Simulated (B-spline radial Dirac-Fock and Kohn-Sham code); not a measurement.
Level of theory: Dirac-Fock energy differences between relaxed states, corrected for Breit and QED terms; an atomic code on a B-spline grid. Free neutral atoms up to Cf, the lines Kα1, Kβ1, Lα1, Lβ1, Lβ2, Lγ1, Lℓ and Mα1 where both subshells are closed (so no Lα of most 3d metals and no Mα of most lanthanides); Na, Y were not searched.

Task: Np Lα1 is computed at 13942.5 eV. Which of the searched lines of other elements lie within 124 eV and could overlap it in an energy-dispersive spectrum?

Result: At Lβ1 at 13873.6 eV (-69); Hg Lγ1 at 13827.7 eV (-115).
